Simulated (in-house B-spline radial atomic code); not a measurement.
**LC-wPBE excitations of the radon ion Rn⁶⁺**

Method: LC-wPBE. Computed with an all-electron radial atomic-structure program (B-spline basis): linear response of the closed shell [Xe] 4f14 5d10 6s2 with the functional's adiabatic kernel; scalar-relativistic (spin-free one-electron X2C), finite nucleus, no spin-orbit coupling, no double excitations, S, P, D and F terms only; shells from n = 4 respond. Only terms of natural parity with L up to 3 were computed.

Spin-orbit coupling is strong here, so these LS terms don't match observed levels.

Command:
```bash
python run_td.py task.json out
```
Settings (radii: box in bohr, nucleus in fm):
```
Z                        86
electrons                80
configuration            [Xe] 4f14 5d10 6s2
hamiltonian              x2c
method                   lc_wpbe
box_radius               14.35
rms_radius               5.6915
intervals                69
```

Time taken, with all properties: 7.2 s on 1 thread of Arm Neoverse N1 (shared host).

The lowest states, in the order of their Tamm-Dancoff energies; the method's threshold (minus the highest occupied level) is 89.21 eV. Labels give the largest channel, * marks a mixed state, and oscillator strengths are full-response dipole values. Semilocal kernels can invert the small singlet-triplet splittings of Rydberg terms. Energies in eV:

```tsv
state	full response	Tamm-Dancoff	oscillator strength
6s → 6p 3P	16.782	16.904	-
6s → 6p 1P	20.530	21.011	1.7
6s → 5f 3F	36.57	36.63	-
6s → 5f 1F	?	?	-
6s → 6d 3D	39.22	39.23	-
6s → 6d 1D	40.15	40.18	-
6s → 7s 3S	43.30	43.30	-
6s → 7s 1S	?	?	-
5d → 6p 3P	48.04	48.08	-
5d → 6p 3F	48.30	48.33	-
```

(1) Where does 6s → 5f 1F lie?

(2) Where does 6s → 7s 1S lie?

(3) How large is the singlet-triplet splitting of 6s → 6p (P terms) in Tamm-Dancoff?

(4) What polarisabilities and dispersion coefficient does the method give?

Answers

(1) At 37.94 eV in full response, 37.96 eV in Tamm-Dancoff.

(2) At 44.13 eV in full response, 44.17 eV in Tamm-Dancoff.

(3) 4.11 eV, from the unrounded values.

(4) Dipole 4.779 bohr³, quadrupole 7.73 bohr⁵, C6 21.83 hartree·bohr⁶ for two such species.
